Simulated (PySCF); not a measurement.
A structure optimised at PBE0-D3(BJ)/def2-SVP, used in a PySCF frequency run:

```xyz
13

C     -0.9127    -2.4233     0.0000
C      0.0446    -1.6830     0.0000
C      1.1905    -0.7861     0.0000
C      0.8084     0.6845     0.0000
O     -0.0889     1.0550     1.0235
C     -0.9777     1.4467     0.0000
O     -0.0889     1.0550    -1.0235
H     -1.7598    -3.0837     0.0000
H      1.8216    -0.9710     0.8859
H      1.8216    -0.9710    -0.8859
H      1.7294     1.3051     0.0000
H     -1.9231     0.8719     0.0000
H     -1.1861     2.5353     0.0000
```

Question: Write its SMILES, formula and point group.

Answer: C#CCC1OCO1, C₅H₆O₂, Cs

Question: What are its rotational constants (standard atomic weights)?

Answer: 5.0686, 2.1606, 1.9186 GHz
